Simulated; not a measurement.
One start relaxed at several levels (unnamed code in def2-TZVP with def2 ECPs; correlated levels with the program's default frozen cores; PBE unrestricted, r2SCAN unrestricted, B3LYP (VWN5) unrestricted, PBE0 unrestricted, CCSD(T) restricted): OW, multiplicity 1.

```xyz
2

W      0.0415    -0.0317    -0.8573
O     -0.0415     0.0317     0.8573
```
Charge 0, spin multiplicity 1.

CCSD(T) started from a stationary point reached with PBE0/def2-TZVP with def2 ECPs. Bonds are judged by distance (1.2 times the sum of covalent radii, 1.32 for bridging hydrogen, 1.5 where pieces are held stiffly; atoms across a flat four-ring of two O, N, S or halogen bridges, and doubly bridged s-block atoms, are not joined).

The multiplicity alone is fixed; the levels may sit in different spatial states.

```tsv
level	first stationary point	lowering from it (kcal/mol)	final structure	point group	O–W bonds (Å)	lowest mode (cm⁻¹)	rough cost (core-s, shared machine)
PBE	minimum	0.0	same bonds	C∞v	1.664	1080	60
r2SCAN	minimum	0.0	same bonds	C∞v	1.656	1110	100
B3LYP (VWN5)	minimum	0.0	same bonds	C∞v	1.659	1104	40
PBE0	minimum	0.0	same bonds	C∞v	1.646	1134	40
CCSD(T)	minimum	0.0	same bonds	C∞v	___	___	200 (from a pre-relaxed start)
```

Estimate the withheld CCSD(T) entries.


- CCSD(T), O–W bonds (Å): 1.669
- CCSD(T), lowest mode (cm⁻¹): 1071

Spin–orbit coupling is left out, which matters for heavy atoms.
PBE: At this level the state lies 6.68 kcal/mol above the end found at multiplicity 3.
PBE, r2SCAN, B3LYP (VWN5), PBE0: With <S²> = 1.00, this M_S = 0 solution mixes singlet and triplet and is not a pure singlet.
r2SCAN: At this level the state lies 2.71 kcal/mol above the end found at multiplicity 3, a state with doubts of its own.
B3LYP (VWN5): At this level the state lies 6.28 kcal/mol above the end found at multiplicity 3.
PBE0: At this level the state lies 7.35 kcal/mol above the end found at multiplicity 3.
CCSD(T): No other multiplicity that converged ends lower.
CCSD(T): The log notes that the restricted HF determinant, a minimum among restricted ones, is lowered by spin polarisation, as is common in HF with low-lying triplets, stretched bonds or diradicals.
CCSD(T): Frozen orbitals beyond the core potentials: 1.
